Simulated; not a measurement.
PBE against PBE0 for F3H5Si3 (SMILES F[SiH2][SiH](F)[SiH2]F), multiplicity 1. Each level is taken at its own relaxed geometries (where no basis is named, def2-TZVP; DFT functionals carry a dispersion term only where D3 is named).

The structure compared is the lowest at PBE0 among those that both levels reach and that pass the checks made (modes over 15 cm⁻¹, clear bonding, no singlet with degenerate open orbitals and, where defined, T1 under 0.022 for singlets or 0.03 for open shells and <S²> within 0.1 of the pure value). Its geometry at PBE0:

```xyz
11

F     -3.2633    -0.3423     0.1773
Si    -1.8932     0.4925     0.1825
Si    -0.0365    -0.9535     0.1704
F      0.1001    -1.6993     1.5917
Si     1.9444     0.2190    -0.3256
F      1.9877     1.5928     0.5062
H     -1.8932     1.3694     1.3792
H     -1.8564     1.3237    -1.0497
H     -0.2092    -2.0002    -0.8767
H      3.1583    -0.5644     0.0169
H      1.9613     0.5623    -1.7721
```
Charge 0, spin multiplicity 1.

| quantity | PBE | PBE0 | PBE − PBE0 |
|---|---|---|---|
| mean F–Si bond (Å) | 1.627 | 1.607 | +0.020 |
| mean Si–H bond (Å) | 1.497 | 1.487 | +0.010 |
| mean Si–Si bond (Å) | 2.364 | 2.354 | +0.010 |
| highest mode (cm⁻¹) | 2175 | 2242 | -67 |
| harmonic zero-point energy (kcal/mol) | 31.60 | 32.79 | -1.20 |

The ab initio and DFT runs are restricted. Only some starts were tried; other isomers or loose complexes may lie lower. Modes are matched by rank, not by symmetry. 

PBE0 is itself an approximate functional, so these are differences between two approximations. Differences are taken before rounding.
Bonds are judged by distance (1.2 times the sum of covalent radii, 1.32 for bridging hydrogen, 1.5 where pieces are held stiffly; atoms across a flat four-ring of two O, N, S or halogen bridges, and doubly bridged s-block atoms, are not joined).
